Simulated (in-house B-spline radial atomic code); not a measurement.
Ionisation energies with and without relativity, with size and susceptibility from the Dirac run. Dirac energy differences include first-order Breit, QED and recoil terms. NIST's values go from ground level to ground level; the uncertainty of those that are theory runs from under 0.1 % in few-electron ions to several per cent in heavy many-electron ones. Computed with a B-spline radial code for spherical atoms: non-relativistic Hartree-Fock and Dirac-Hartree-Fock, averages of the configuration (point nuclei without relativity, finite nuclei with it).

For ions that NIST doesn't list, the configuration is carried over from the isoelectronic series.

| ion | configuration | configuration after | ionisation non-relativistic (eV) | ionisation Dirac Breit and QED (eV) | tabulated value (eV) | tabulated kind | radius at density 0.001 (bohr) | diamagnetic susceptibility (10⁻⁶ cm³/mol) |
| --- | --- | --- | --- | --- | --- | --- | --- | --- |
| Cr2+ | [Ar] 3d4 | [Ar] 3d3 | 28.94 | 28.75 | 30.959 | measured | 3.058 | -12.988 |
| Fe2+ | [Ar] 3d6 | [Ar] 3d5 | 31.95 | 31.72 | 30.651 | measured | 2.969 | -12.614 |
| Zn2+ | [Ar] 3d10 | [Ar] 3d9 | 37.48 | 37.15 | 39.7233 | measured | 2.785 | -11.669 |
| Nb2+ | [Kr] 4d3 | [Kr] 4d2 | 23.77 | 23.41 | 25.04 | semi-empirical | 3.622 | -24.513 |
| Sn2+ | [Kr] 4d10 5s2 | [Kr] 4d10 5s1 | 27.44 | 28.52 | 30.506 | measured | 3.751 | -27.59 |
| Hg2+ | [Xe] 4f14 5d10 | [Xe] 4f14 5d9 | 35.02 | 33.74 | 34.49 | measured | 3.408 | -32.877 |
| Pa2+ | [Rn] 5f2 6d1 | [Rn] 5f2 | 18.06 | 16.92 | 18.6 | semi-empirical | 4.122 | -49.77 |
| Pu2+ | [Rn] 5f6 | [Rn] 5f5 | 24.71 | 18.26 | 21.1 | semi-empirical | 3.731 | -44.876 |
| Fl2+ | [Rn] 5f14 6d10 7s2 | [Rn] 5f14 6d10 7s1 | 23.68 | 33.60 | - | - | 3.719 | -49.193 |
| Og2+ | [Rn] 5f14 6d10 7s2 7p4 | [Rn] 5f14 6d10 7s2 7p3 | 25.89 | 28.11 | - | - | 4.241 | -58.766 |

Run times: 40 timed runs behind this needed 0.05 to 2.6 s of wall time each (median 0.67 s), on one thread (processor not recorded).
